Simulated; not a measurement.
Compare A (`Cc1ccc2ccccc2n1`) with its isomer B (`Cc1ccc2ncccc2c1`).

Isolated molecules relaxed with PBE0-D4/def2-TZVP; ΔE leaves out vibrations. CCSD(T)/CBS is the MP2 limit (def2-TZVPP, def2-QZVPP) plus CCSD(T) − MP2 in def2-TZVPP, frozen cores. Functionals use def2-TZVPP. B3LYP here is the variant with VWN-RPA as its local correlation; programs differ in this.

(1) Which isomer does CCSD(T)/CBS put lower? Give the gap. (An estimate is asked.)

(2) Give E(B) − E(A) in kJ/mol with r2SCAN-D4, B3LYP-D4, B2PLYP, BLYP-D4, PBE0-D4, CCSD/def2-TZVPP, PBE-D4. (An estimate is asked.)

Largest T1 diagnostic: 0.012.

Results:

(1) The program gave: A, by 8.1 kJ/mol.

(2) The program gave: r2SCAN-D4 8.5, B3LYP-D4 8.1, B2PLYP 8.0, BLYP-D4 7.6, PBE0-D4 8.1, CCSD/def2-TZVPP 8.0, PBE-D4 7.6. None reverses the order clearly.

Leaving LDA and LC-ωPBE aside and taking each functional with its dispersion term where it has one, the values, not all of them listed here, spread over 1.8 kJ/mol, from revPBE-D4 to CAM-B3LYP-D4.

Wall times of runs on species here (20 atoms): BLYP-D4/def2-TZVPP single point (2 runs), 2.4 to 4.9 s each; CCSD(T)/def2-TZVPP single point (2 runs), 36 to 64 s each. They ran on one NVIDIA H100 GPU, with 4 threads of AMD EPYC 7R13. The hosts and some GPUs were shared, so the times are rough. The program was a development build.
